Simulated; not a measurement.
Reaction (ligand exchange at the Si–N bond): `N[SiH2]C[SeH]` + H₂S → `S[SiH2]C[SeH]` + NH₃

Calculated with an electronic-structure code (gas phase, PBE0-D4/def2-TZVP geometries, no zero-point term in ΔE). CCSD(T)/CBS adds triple-zeta CCSD(T) − MP2 to the extrapolated MP2 energy (def2 sets, frozen cores). This one scheme is used for every species. Functionals use def2-TZVPP. For Se outer-core shells are correlated without core-valence functions, which leaves a few kJ/mol of doubt a bond. Scalar relativity is left out up to krypton. One conformer a species, not always the lowest.

```tsv
species	r2SCAN energy (Eh)
`N[SiH2]C[SeH]`	-2788.10062
H₂S	-399.37417
`S[SiH2]C[SeH]`	-3130.92866
NH₃	-56.54856
```

**Question.** Work out ΔE.

**Answer.** ΔE = (-3130.92866) + (-56.54856) − (-2788.10062) − (-399.37417) = -0.00243 Eh = -6.4 kJ/mol. CCSD(T)/CBS gives -5.0 kJ/mol.

Largest T1 diagnostic among the species: 0.010.

In def2-TZVPP, CCSD(T) changes the Hartree–Fock value by −5.8 kJ/mol (the triples alone add −1.9 kJ/mol) and MP2 changes it by −8.1 kJ/mol.

Wall-clock times of runs on species here (3 to 11 atoms): PBE0-D4/def2-TZVPP single point (4 runs), 0.25 to 4 s each; CCSD(T)/def2-TZVPP single point (4 runs), 0.3 s to 3.3 min each. They ran on 2 to 4 threads of AMD EPYC 7R13 or Arm Neoverse V1 (where recorded). Some hosts were shared with other jobs. The program was a development build.
